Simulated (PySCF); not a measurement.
**(H3Sn)2NH: shieldings with and without spin–orbit coupling**

Bonds: Sn1-N5 2.035 Å, N5-Sn6 2.035 Å. Sn1 carries H2, H3, H4; N5 carries H10; Sn6 carries H7, H8, H9.

Method: GIAO shieldings at PBE0/pcSseg-1 (x2c-TZVPall-2c with s functions decontracted on Sn), gas phase, finite nuclei, structure from PBE0-D3(BJ)/def2-SVP; PySCF 2.14 with density-fitted X2C routines.

Equivalent atoms are averaged.

Isotropic shieldings, scalar-relativistic X2C:
```
            atoms  σ (ppm)
          Sn1/Sn6     2778
               N5    293.7
H2/H3/H4/H7/H8/H9    26.05
              H10    33.17
```

Question: What does spin–orbit coupling add to each value?

Answer: 
```csv
atoms,place against the nearest atom past Zn,spin change,"σ, full (ppm)"
Sn1/Sn6,itself,+829,3607
N5,bonded,+10.6,304.3
H2/H3/H4/H7/H8/H9,bonded,-1.08,24.97
H10,2 bonds away,-0.24,32.92
```

Spin change: spin–orbit X2C less spin-free X2C; at a heavy nucleus it also holds the spin-dependent field terms, which shield all compounds of the element alike (a few ppm at F already). Among H and C the largest spin change is at H2/H3/H4/H7/H8/H9 (bonded): deshielded by 1.08 ppm, so its chemical shift rises against a spin-free estimate.

Question: How much does spin–orbit coupling lower the total energy, and what happens to the HOMO–LUMO gap?

Answer: With screened-nuclear spin–orbit coupling the energy falls by 45.0 eV, nearly all of it in the cores of the heavy atoms; the gap stays at 6.25 eV.

Of two timed runs behind this (inputs of 10 atoms), the shorter took 81 s of wall time and the longer 4.8 min, on one thread of Arm Neoverse V1. The hosts were shared with other jobs.
